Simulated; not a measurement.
`O[SiH2]N[SiH](O)O`. The species carries charge 0 and has multiplicity 1.

Z-matrix (Å, degrees):
```
Si
N 1 1.709
O 1 1.661 2 107.4
H 1 1.487 2 113.4 3 117.8
H 1 1.485 2 107.8 3 -120.6
Si 2 1.719 1 127.2 3 -47.6
H 2 1.010 1 116.0 3 119.1
H 3 0.959 1 116.4 2 156.4
O 6 1.641 2 104.3 1 138.2
O 6 1.633 2 107.9 1 14.2
H 6 1.480 2 115.4 1 -102.8
H 9 0.958 6 117.1 2 163.5
H 10 0.965 6 114.8 2 32.5
```

(1) List the harmonic frequencies (cm⁻¹, unscaled) at PBE0-D4/def2-TZVP. (Estimate.)

(2) Is this a minimum?

(3) Give the ideal-gas thermochemistry at 298.15 K and 1 bar (rigid rotor, harmonic oscillator; point group C1, symmetry number 1).

## Answers

(1) Computed: 54, 85, 141, 228, 240, 258, 299, 340, 421, 424, 485, 623, 716, 752, 770, 826, 837, 844, 875, 912, 953, 976, 981, 996, 1000, 1194, 2210, 2223, 2244, 3623, 3811, 3910, 3927.

(2) Yes, all 33 modes are real.

(3) Zero-point energy 228.4 kJ/mol; H(298) − E = 254.9 kJ/mol; entropy 388.3 J/(mol·K), of which translation 169.1, rotation 117.7, vibration 101.5; G(298) − E = 139.1 kJ/mol. Modes under 100 cm⁻¹ are hindered rotations or soft bends, so the harmonic entropy is rough.

Wall-clock times of runs on this molecule (13 atoms): PBE0-D4/def2-TZVP relaxation, 30 s; PBE0-D4/def2-TZVP vibrational analysis, 1.7 min. They ran on one NVIDIA H100 GPU, with 2 threads of AMD EPYC 7R13. The hosts and some GPUs were shared with other jobs. The program was a development build.
